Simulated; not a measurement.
Results of a calculation; reference values are marked as such.
Pb3+, configuration [Xe] 4f14 5d9 6s1 7s1 (not the ground configuration). Code: a radial shooting solver on a logarithmic mesh with Libxc functionals. Model: scalar-relativistic Kohn-Sham, HCTH/407, spin-polarised, spherical densities, finite nucleus; open shells are filled with parallel spins first (spin-orbit coupling, left out, can overturn this in heavy ions); Fermi nuclear charge, rms radius 5.5012 fm.

Unscreened Slater integrals over Kohn-Sham orbitals (hartree). They are taken over the spin-up orbitals.

integral,value
"F0(7s,7s)",0.21444
"F0(7s,6s)",0.25931
"G0(7s,6s)",0.014335
"F0(7s,5d)",0.27220
"G2(7s,5d)",0.014323
"F0(7s,5p)",0.27662
"G1(7s,5p)",0.0081145
"F0(6s,6s)",0.45609
"F0(6s,5d)",0.53162
"G2(6s,5d)",0.11505
"F0(6s,5p)",0.55473
"G1(6s,5p)",0.048512
"F0(5d,5d)",0.72952
"F2(5d,5d)",0.38516
"F4(5d,5d)",0.25856
"F0(5d,5p)",0.80870
"F2(5d,5p)",0.41261
"G1(5d,5p)",0.50464
"G3(5d,5p)",0.31504
"F0(5p,5p)",0.92760
"F2(5p,5p)",0.50113

Derived for the open shells (J is the average intra-shell exchange parameter used in DFT+U). 5d: Racah B = F2/49 - 5 F4/441 = 0.004929 hartree, C = 35 F4/441 = 0.02052 hartree, C/B = 4.16, F4/F2 = 0.671, J = (F2 + F4)/14 = 0.04598 hartree.

The calculation behind this took 0.8 s of wall time on one thread of Arm Neoverse N1. The host was shared, so the time is rough.
